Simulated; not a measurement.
# Energy profile

The step: CH₆Si ([CH3][SiH3]) + H₂O + HF → CH₆OSi ([CH3][SiH2][OH]) + HF + H₂; bonds formed: Si1–O7, H2–H8, H6–F9; bonds broken: Si1–H2, H6–O7, H8–F9 (atoms numbered as in the saddle structure below).

```json
{"atom": "Si1", "x (Å)": "-0.4677", "y (Å)": "-0.2442", "z (Å)": "-0.4825"}
{"atom": "H2", "x (Å)": "0.1755", "y (Å)": "-0.7308", "z (Å)": "1.0546"}
{"atom": "H3", "x (Å)": "-1.1014", "y (Å)": "0.5415", "z (Å)": "-1.6193"}
{"atom": "H4", "x (Å)": "-1.4985", "y (Å)": "-1.2959", "z (Å)": "-0.2765"}
{"atom": "C5", "x (Å)": "1.1762", "y (Å)": "-0.7215", "z (Å)": "-1.2277"}
{"atom": "H6", "x (Å)": "-0.5917", "y (Å)": "1.2249", "z (Å)": "1.5105"}
{"atom": "O7", "x (Å)": "-0.6234", "y (Å)": "1.3276", "z (Å)": "0.4674"}
{"atom": "H8", "x (Å)": "-0.0293", "y (Å)": "-0.2249", "z (Å)": "1.9339"}
{"atom": "F9", "x (Å)": "-0.3358", "y (Å)": "0.5600", "z (Å)": "2.6710"}
{"atom": "H10", "x (Å)": "1.8785", "y (Å)": "0.1092", "z (Å)": "-1.1058"}
{"atom": "H11", "x (Å)": "1.6067", "y (Å)": "-1.5967", "z (Å)": "-0.7386"}
{"atom": "H12", "x (Å)": "1.0672", "y (Å)": "-0.9084", "z (Å)": "-2.2989"}
{"atom": "H13", "x (Å)": "-1.2563", "y (Å)": "1.9592", "z (Å)": "0.1120"}
```

Electronic energies by CCSD(T) at an estimated basis limit (MP2 extrapolated from triple and quadruple zeta, plus CCSD(T) − MP2 in triple zeta), on PBE0-D4/def2-TZVP structures; CH₉FOSi, closed shell; no counterpoise correction. Program: an electronic-structure code. Basis: def2-TZVPP and def2-QZVPP. Cores are frozen in the correlated methods. Extrapolation: Hartree–Fock as exp(−7.88 √X), correlation as X^−2.97.

Give the profile in kJ/mol, counted from the separated reactants. (An estimate is asked for; the value comes from the calculation.)

By the calculation:
```csv
point,kJ/mol
"separated: CH₆Si (linked as [CH3][SiH3]; Si1, H2, H3, H4, C5, H10, H11, H12; singlet) + H₂O (H6, O7, H13; singlet) + HF (H8, F9; singlet)",0.0
start structure,-30.5
saddle,99.0
end structure,-111.7
"separated: CH₆OSi (linked as [CH3][SiH2][OH]; Si1, H3, H4, C5, O7, H10, H11, H12, H13; singlet) + H₂ (H2, H8; singlet) + HF (H6, F9; singlet)",-71.0
```

No T1 diagnostic of these runs exceeds 0.012.

For scale, one of the runs: CCSD(T)/def2-TZVPP, 261 basis functions, launched by `dft run in.yaml --threads 8 --pin off --events-out ev --progress --plain --max-ram 19148MiB`. Time: 100 s of wall clock on 8 CPU threads of an Arm Neoverse V1; the host was shared. Peak host memory: 6.4 GiB.
